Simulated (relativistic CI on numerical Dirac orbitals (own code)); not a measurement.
Sensitivity of the levels of Rf⁴¹⁺ to α and to the nuclear radius

These numbers are calculated, not measured: Dirac-Coulomb-Breit CI, KLI orbitals optimised for each configuration, derivatives by finite differences, unscaled Slater integrals, QED left out (own radial code, finite nucleus).

Configurations in the expansion (outside the closed core [Kr] 4d10 4f14): 5s²5p, 5s5p², 5s²5d, 5p³, 5s²5f, 5s5p5d, 5s5p5f, 5p5d². Levels of other configurations are missing.

With x = (α/α₀)² − 1 an excitation energy changes as ω = ω₀ + qx; K = 2q/ω₀ is the relative enhancement. Terms are leading LS components, so labels can repeat. The field-shift factor is F = δν/δ⟨r²⟩ for the transition from the lowest level.

Lowest level 5s²5p ²P°1/2.

| Level | ω₀ (cm⁻¹) | q (cm⁻¹) | F (GHz/fm²) |
| --- | --- | --- | --- |
| 5s5p² ⁴P1/2 | 775156 | 225900 | -11600 |
| 5s²5p ²P°3/2 | 1328727 | 2.105e+06 | -2440 |
| 5s5p² ⁴P3/2 | 2006698 | 2.315e+06 | -13900 |
| 5s5p² ²D5/2 | 2068173 | 2.321e+06 | -13800 |
| 5s5p² ²D3/2 | 2147981 | 2.302e+06 | -13500 |
| 5s5p² ²P1/2 | 2158057 | 2.293e+06 | -13800 |
| 5s²5d ²D3/2 | 2550288 | 2.168e+06 | -2540 |
| 5s²5d ²D5/2 | 2780218 | 2.438e+06 | -2420 |
| 5p³ ²P°3/2 | 2910099 | 2.54e+06 | -25000 |
| 5s5p5d ⁴F°3/2 | 3172137 | 2.393e+06 | -13900 |
| 5s5p5d ⁴F°5/2 | 3228654 | 2.407e+06 | -13800 |
| 5s5p5d ⁴D°1/2 | 3309926 | 2.389e+06 | -13800 |
| 5s5p5d ⁴D°3/2 | 3318447 | 2.39e+06 | -13900 |

At this charge energies of transitions that change n are usually good to better than 1 %, and those within a shell (Δn = 0) to a few per cent.

(1) Which transition from the lowest level has the largest |K|?

## Answers

(1) 5s²5p ²P°3/2 at 1328727 cm⁻¹, K = 3.17.
